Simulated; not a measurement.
Someone proposes this structure and relaxes it. BiH3, start shape: T-shaped.

```xyz
4

Bi    -0.4460     0.0000     0.0000
H     -0.4460     0.0000     1.7840
H     -0.4460     0.0000    -1.7840
H      1.3380     0.0000     0.0000
```
Charge 0, spin multiplicity 1.

The numbers are results of frozen-core CCSD(T)/def2-TZVP with def2 ECPs, restricted, not measurements.

After 9 energy evaluations the energy has fallen by 79.7 kcal/mol and the intended bonds are there, in a shape that is pyramidal, angles summing to 271°. The end point (C3v): minimum.

Final distances Bi1–H2 1.785 Å, Bi1–H3 1.785 Å, Bi1–H4 1.785 Å; angles at Bi1 90, 90, 90°.

The run left the plane of its flat start without a push: numerical noise or an electronic solution of lower symmetry broke it. Frozen orbitals beyond the core potentials: 4. Spin–orbit coupling is left out, which matters for heavy atoms. Bonds are judged by distance (1.2 times the sum of covalent radii, 1.32 for bridging hydrogen, 1.5 where pieces are held stiffly; atoms across a flat four-ring of two O, N, S or halogen bridges, and doubly bridged s-block atoms, are not joined).
